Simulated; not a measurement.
Saddle point of C₃H₉Ga, singlet (C₃H₉Ga ([CH3][Ga]([CH3])[CH3]) → C₂H₅Ga ([CH2][Ga][CH3]) + CH₄; bonds formed: C2–H4; bonds broken: Ga1–C2, C3–H4), PBE0-D4/def2-TZVP structure:

| atom | x (Å) | y (Å) | z (Å) |
| --- | --- | --- | --- |
| Ga1 | -0.4705 | 0.2848 | -0.5074 |
| C2 | 1.4088 | -0.6349 | 0.4008 |
| C3 | -0.9014 | -1.4416 | -1.0636 |
| H4 | 0.2285 | -1.2912 | 0.0001 |
| C5 | -0.8307 | 1.9354 | 0.4717 |
| H6 | 1.8193 | -1.6426 | 0.5282 |
| H7 | 2.1271 | -0.0956 | -0.2233 |
| H8 | 1.3719 | -0.1755 | 1.3910 |
| H9 | -0.1531 | -1.9084 | -1.7063 |
| H10 | -1.9086 | -1.7895 | -1.2903 |
| H11 | 0.0090 | 2.6252 | 0.3725 |
| H12 | -1.7313 | 2.4223 | 0.0944 |
| H13 | -0.9691 | 1.7114 | 1.5321 |

Energies are electronic, without zero-point energy. Barriers and step energies count from the start structure reached by relaxing down the imaginary mode; all methods use the PBE0-D4 structures, on which another method's saddle can fall below an end. Computed with an electronic-structure code (basis: def2-TZVPP, with def2-QZVPP for the basis limit); correlated methods freeze the cores. Filled d shells of the heavier atoms are correlated. The def2 sets are not built for correlating such inner shells, so the correlated values are less sure here. B3LYP uses VWN-RPA correlation. Extrapolation: Hartree–Fock as exp(−7.88 √X), correlation as X^−2.97.

```
      method  barrier (eV)  step energy (eV)
       SPW92         2.919             2.080
      PBE-D4         3.100             1.975
     BLYP-D4         3.197             1.847
   r2SCAN-D4             ?             2.074
      B97M-V         3.397             2.036
     PBE0-D4         3.398             2.169
    B3LYP-D4         3.435             2.017
  r2SCAN0-D4         3.504             2.209
    BHLYP-D4             ?             2.215
CAM-B3LYP-D4         3.605             2.143
     wB97X-V         3.668             2.234
     wB97M-V         3.562             2.147
      B2PLYP         3.494             2.052
    PBE-QIDH         3.576             2.266
  RPA on PBE         3.458             2.060
          HF         4.323             2.324
         MP2             ?             2.138
        CCSD         3.692             2.182
     CCSD(T)         3.520             2.117
```

(1) Fill in the withheld barriers. (An estimate is asked for; the value comes from the calculation.)

No T1 diagnostic of these runs exceeds 0.014. The restricted Hartree–Fock reference is unstable towards an unrestricted one at one or more of these structures.

## Answers

(1) By the calculation: r2SCAN-D4 3.293; BHLYP-D4 3.778; MP2 3.477 eV. Each is the energy of the saddle less that of the start structure, by the same method.

For comparison, the barrier by CCSD(T) at an estimated basis limit (MP2 extrapolated from triple and quadruple zeta, plus CCSD(T) − MP2 in triple zeta) is 3.476 eV.

Labels in which every atom is bracketed show which atoms are joined, not bond orders.

For scale, one of the runs: CCSD(T)/def2-TZVPP, 267 basis functions, launched by `dft run in.yaml --threads 8 --pin off --events-out ev --progress --plain --max-ram 19148MiB`. Time: 89 s of wall clock on 8 CPU threads of an Intel Xeon Platinum 8488C; the host was shared. Peak host memory: 6.9 GiB.
